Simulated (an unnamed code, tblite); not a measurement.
Cost and result up the ladder for Fe(PH3)2(CO)3 (C3H6FeO3P2) (15 atoms). Total charge 0; singlet. Geometry: r2SCAN-D4/def2-SVP.

```xyz
15

Fe    0.002    0.003   -0.001
P    -0.193   -1.655   -1.392
H     0.039   -1.441   -2.779
H    -1.439   -2.331   -1.507
H     0.634   -2.803   -1.235
P     0.196    1.652    1.398
H    -0.957    2.133    2.080
H     0.686    2.908    0.943
H     1.045    1.515    2.531
C    -1.167    0.934   -0.945
O    -1.936    1.546   -1.564
C     1.725    0.117   -0.379
O     2.857    0.189   -0.629
C    -0.559   -1.040    1.310
O    -0.933   -1.726    2.170
```

The unnamed code on 4 threads of Arm Neoverse N1 on a shared host; xTB runs through tblite on one thread. Times are rough, summed over both states, and most runs start from the orbitals of an earlier one. PBE0-D4/def2-TZVP serves as the yardstick here, not as an exact answer. The other state is a triplet at its own geometry.

The xTB rows come from tblite.

Run but left out: HF/STO-3G (singlet: restricted singlet, unstable in another Hartree–Fock run and untested here).

xTB has no spin-polarisation term.

```
                            level  functions  wall time  triplet − singlet (eV)  difference from PBE0-D4/def2-TZVP (eV)
                         GFN2-xTB         57          –                    1.83                                    0.64
                         GFN1-xTB         63          –                    1.49                                    0.29
            LDA (SPW92)/def2-TZVP        341       17 s                    2.17                                    0.97
                 PBE-D4/def2-TZVP        341       30 s                    1.62                                    0.43
r2SCAN-D4/def2-TZVP (with forces)        341       68 s                    1.43                                    0.24
                PBE0-D4/def2-TZVP        341       88 s                    1.19                                    0.00
```

Time and hardware: timed runs behind this (inputs of 15 atoms), on 4 threads of Arm Neoverse N1. Among them: PBE-D4/def2-TZVP single point in the unnamed code (2 runs), 10 to 20 s each on 4 threads; r2SCAN-D4/def2-TZVP single point in the unnamed code (2 runs), 23 to 45 s each on 4 threads; PBE0-D4/def2-TZVP single point in the unnamed code (2 runs), 25 to 64 s each on 4 threads. The machines were shared, and the unnamed code was a development build.
